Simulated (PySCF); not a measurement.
# A computed series M(CN)3

Computed with PySCF 2.14.0, PBE0, def2-SVP on the ligands, density fitting, scalar-relativistic core potentials, no spin-orbit coupling, vacuum. Each member is relaxed from one template within its symmetry. Distances are means of the shortest metal–ligand contacts, charges and spins Mulliken's; removal energies are rigid, with the ligand's formal charge and no counterpoise, so too large; for an anion taken off a cation in vacuum most of it is the attraction of opposite charges, and multiply charged cations can part far more cheaply with an electron moved from ligand to metal. lcecp potentials hold a fixed number of 4f electrons in the core, out of states, spins and gaps.

| metal | basis on the metal | point group | M–CN (Å) | charge on M (e) | removal of one CN (eV) | strongest infrared band, degenerate modes summed (cm⁻¹) | unstable modes (below −25 cm⁻¹) |
| --- | --- | --- | --- | --- | --- | --- | --- |
| Er | lcecp-1-SVP with ECP57 | D3h | 2.321 | 1.40 | 9.06 | 376 | 0 |

Problem. Order these by the M–CN distance, lowest first.
A. Tb, lcecp-1-SVP with ECP54
B. Sm, lcecp-1-SVP with ECP51
C. Lu, lcecp-1-SVP with ECP60
D. Pr, lcecp-1-SVP with ECP48
E. La, lcecp-1-SVP with ECP46

Solution. C (2.291), A (2.358), B (2.398), D (2.443), E (2.480).

Problem. What else do they give?

Solution. 
```csv
metal,basis on the metal,point group,M–CN (Å),charge on M (e),removal of one CN (eV),"strongest infrared band, degenerate modes summed (cm⁻¹)",unstable modes (below −25 cm⁻¹)
La,lcecp-1-SVP with ECP46,D3h,2.480,1.49,8.40,–,1 (soft)
Pr,lcecp-1-SVP with ECP48,D3h,2.443,1.47,8.52,–,1 (soft)
Sm,lcecp-1-SVP with ECP51,D3h,2.398,1.45,8.71,–,1 (soft)
Tb,lcecp-1-SVP with ECP54,D3h,2.358,1.42,8.89,370,"0 (lowest -15 cm⁻¹, within noise)"
Lu,lcecp-1-SVP with ECP60,D3h,2.291,1.34,9.23,2290,0
```

From La to Lu the M–CN distance shrinks by 0.19 Å, the lanthanide contraction, and the energy to remove one CN rises by 0.84 eV.

Members with unstable modes aren't minima as they stand: saddle points kept by symmetry or, where the modes are soft, flat surfaces and noise. One start shape was tried for each, so a minimum needn't be the lowest isomer.

Cost: 24 timed runs behind this (inputs of 7 atoms) needed 0.9 to 80 s of wall time each (median 24 s), on 2 threads of various Arm Neoverse and Intel Xeon processors. The hosts were shared with other jobs, which can slow a run.
